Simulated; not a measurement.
Q: These are the eigenvalues of the occupied orbitals of an atom or ion with whole-number occupations (eV). Method: scalar-relativistic Kohn-Sham, LDA (Slater exchange, Perdew-Wang correlation), spin-polarised, spherical densities, finite nucleus; Fermi nuclear charge, rms radius of each element as measured or else 0.836 A^(1/3) + 0.57 fm; computed with a radial shooting solver on a logarithmic mesh with Libxc functionals.

| orbital | eigenvalue |
|---|---|
| 1s down | -118990.6 |
| 1s up | -118990.6 |
| 2s up | -22388.97 |
| 2s down | -22388.95 |
| 2p up | -18561.91 |
| 2p down | -18561.89 |
| 3s up | -5713.992 |
| 3s down | -5713.649 |
| 3p up | -4653.914 |
| 3p down | -4653.560 |
| 3d up | -3744.526 |
| 3d down | -3744.242 |
| 4s up | -1504.946 |
| 4s down | -1504.689 |
| 4p up | -1158.482 |
| 4p down | -1158.245 |
| 4d up | -813.8273 |
| 4d down | -813.5679 |
| 4f up | -450.2570 |
| 4f down | -449.8915 |
| 5s up | -378.3969 |
| 5s down | -377.2122 |
| 5p up | -270.0916 |
| 5p down | -268.5880 |
| 5d up | -156.9853 |
| 5d down | -155.1721 |
| 6p up | -68.7966 |
| 6p down | -67.4089 |
| 5f up | -53.3541 |
| 7s up | -35.3670 |
| 7s down | -35.0224 |

Which element is it, and in what charge state? The configuration may be excited. Open shells, if any, are filled with parallel spins first.

A: Z = 93, neptunium, charge +4: Np4+ in [Xe] 4f14 5d10 5f3 6p6 7s2. The list shows which subshells hold electrons but not how many an open one holds; the 1s level, -4372.8 hartree, gives Z - s = 93.5 by -(Z - s)^2/2, which with screening and relativity narrows Z to a few neighbours, and the depths of the outer levels then fix element, charge and occupations together.

Run time: the run behind this took 0.3 s of wall time on one thread (processor not recorded).
